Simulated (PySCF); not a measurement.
Partial charges of `CC(=O)CSC1=C(F)C1`

Species: C6H7FOS.
Z-matrix (Å and degrees, GFN2-xTB geometry), rows numbered from 1:
```
C 
C   1  1.5016
O   2  1.2010  1  124.04
C   2  1.5204  1  115.20  3   179.28
S   4  1.8255  2  113.18  1    47.91
C   5  1.7147  4   98.91  2    69.32
C   6  1.3002  5  152.57  4     6.35
F   7  1.3193  6  150.21  5    -2.71
C   7  1.4898  6   65.75  5   178.21
H   1  1.0862  2  109.97  3   -12.21
H   1  1.0889  2  109.05  3   107.05
H   1  1.0870  2  110.67  3  -134.41
H   4  1.0904  2  110.43  1   170.37
H   4  1.0910  2  109.37  1   -68.92
H   9  1.0849  6  119.28  7   106.40
H   9  1.0853  6  119.31  7  -106.61
```

Density: PBE0/pcSseg-1 (PySCF); schemes: Mulliken, IAO, Hirshfeld and ESP-fitted. Isolated species at its GFN2-xTB geometry (one conformer only). GFN2-xTB frequencies show an imaginary mode (24i cm⁻¹), so this geometry is no minimum at that level.

Tabulate the Mulliken, IAO, Hirshfeld and ESP-fitted charges.

In e:

```
atom                       environment  Mulliken     IAO  Hirshfeld  ESP-fitted
  C1  methyl carbon next to a carbonyl    -0.253  -0.482     -0.132      -0.611
  C2            ketone carbonyl carbon    +0.163  +0.395     +0.167      +0.765
  O3                     ketone oxygen    -0.331  -0.391     -0.225      -0.492
  C4        sp3 carbon bound to sulfur    -0.337  -0.397     -0.077      -0.614
  S5                    sulfide sulfur    +0.080  +0.206     +0.066      -0.081
  C6   fully substituted alkene carbon    -0.252  -0.223     -0.058      +0.039
  C7                vinylic C–F carbon    +0.238  +0.253     +0.067      +0.140
  F8                    vinyl fluorine    -0.215  -0.215     -0.055      -0.106
  C9                    allylic carbon    -0.151  -0.258     -0.085      -0.201
 H10                   methyl hydrogen    +0.143  +0.168     +0.053      +0.165
 H11                   methyl hydrogen    +0.162  +0.177     +0.047      +0.171
 H12                   methyl hydrogen    +0.131  +0.158     +0.050      +0.174
 H13                methylene hydrogen    +0.182  +0.177     +0.051      +0.209
 H14                methylene hydrogen    +0.183  +0.178     +0.062      +0.272
 H15                methylene hydrogen    +0.129  +0.128     +0.035      +0.081
 H16                methylene hydrogen    +0.126  +0.127     +0.034      +0.088
```

Mean size of the charges over all atoms: ESP-fitted 0.263 e, IAO 0.246 e, Mulliken 0.192 e, Hirshfeld 0.079 e. Each set sums to the total charge, 0, to within 0.001 e. The ESP scheme is a least-squares fit of atom-centred charges to the potential on four shells outside the van der Waals surface, with the total charge fixed.

Lowest charge. The schemes don't all agree: Mulliken C4 (-0.337); IAO C1 (-0.482); Hirshfeld O3 (-0.225); ESP-fitted C4 (-0.614).

Highest charge. The schemes don't all agree: Mulliken C7 (+0.238); IAO C2 (+0.395); Hirshfeld C2 (+0.167); ESP-fitted C2 (+0.765).

How closely do the schemes follow one another over all atoms?

Correlation coefficient and root-mean-square difference: Mulliken with IAO 0.95, 0.095 e; IAO with Hirshfeld 0.94, 0.182 e; IAO with ESP-fitted 0.89, 0.159 e; Mulliken with Hirshfeld 0.89, 0.129 e; Hirshfeld with ESP-fitted 0.88, 0.264 e; Mulliken with ESP-fitted 0.80, 0.215 e.

Sum the charges by element, for elements with more than one atom.

| element | atoms | Mulliken | IAO | Hirshfeld | ESP-fitted |
| --- | --- | --- | --- | --- | --- |
| C | 6 | -0.591 | -0.713 | -0.117 | -0.481 |
| H | 7 | +1.056 | +1.113 | +0.332 | +1.160 |

How many electrons does the ESP-fitted scheme count on C6?

Z − q = 6 − (+0.039) = 5.961.

The PBE0/pcSseg-1 NMR shielding run behind this (16 atoms in its input) took 29 s of wall time on one thread of Arm Neoverse V2, with a peak memory of 0.85 GiB. The host was shared with other jobs.
